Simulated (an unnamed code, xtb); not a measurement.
Bond length: GFN2-xTB against PBE0 for 10 species with O–Si bonds (Å; each level at its own relaxed geometries; xtb for GFN2-xTB; the unnamed code for the rest; where no basis is named, def2-TZVP; DFT functionals carry a dispersion term only where D3 is named).

```
species                                                    quantity  GFN2-xTB    PBE   PBE0  GFN2-xTB − PBE0
---------------------------------------------------  --------------  --------  -----  -----  ---------------
Si(OH)4 (SMILES O[Si](O)(O)O), singlet               mean O–Si bond     1.625  1.649  1.631           -0.006
Si(Me)3(OH) (SMILES C[Si](C)(C)O), singlet           mean O–Si bond     1.640  1.679  1.660           -0.021
SiCl(OH)3, singlet                                   mean O–Si bond     1.615  1.638  1.620           -0.005
SiF3(OH), singlet                                    mean O–Si bond     1.588  1.622  1.604           -0.016
FH3O2Si2, F[SiH]1O[SiH2]O1 (Cs), singlet             mean O–Si bond     1.665  1.688  1.668           -0.003
Cl2H2OSi2, Cl[Si@@H]1O[Si@@H]1Cl (Cs), singlet       mean O–Si bond     1.702  1.709  1.686           +0.016
H6O3Si2 (SMILES O[Si](O)(O)[SiH3]), singlet          mean O–Si bond     1.633  1.659  1.641           -0.007
Cl2H2O2Si2 (SMILES Cl[Si@H]1O[Si@H](Cl)O1), singlet  mean O–Si bond     1.667  1.687  1.667           +0.001
H6O2Si3 (SMILES O1[SiH2]O[SiH2][SiH2]1), singlet     mean O–Si bond     1.640  1.675  1.657           -0.016
H6O3Si3 (SMILES O1[SiH2]O[SiH2]O[SiH2]1), singlet    mean O–Si bond     1.626  1.658  1.640           -0.015
```

Over these rows GFN2-xTB lies above PBE0 in 2 and below it in 8. Mean signed difference -0.007 Å (median -0.007), mean absolute 0.011 Å. Range: -0.021 (Si(Me)3(OH) (SMILES C[Si](C)(C)O), singlet) to +0.016 (Cl2H2OSi2, Cl[Si@@H]1O[Si@@H]1Cl (Cs), singlet); nearest: Cl2H2O2Si2 (SMILES Cl[Si@H]1O[Si@H](Cl)O1), singlet.

PBE0 is itself an approximate functional, so these are differences between two approximations. How the rows were picked: each rests on the lowest structure that PBE0 found for a species, here main-group singlets alone whose bonds of this kind lie within 0.06 Å of each other, and only if it has the bonds drawn (isomer and cluster sets apart). 28 such values of this class stand on points that pass the checks (modes over 15 cm⁻¹, clear bonding, no singlet with degenerate open orbitals and, where defined, T1 under 0.022 for singlets or 0.03 for open shells and <S²> within 0.1 of the pure value); species with a large T1 in CCSD(T) are not taken. For 10 of them GFN2-xTB reaches like points (same bonds, angles within 12°, torsions within 30°, angle sums at three-coordinate atoms within 8°) that pass too; the other 18 are left out, so the spread may be understated. All of them are shown. Differences are taken before rounding.
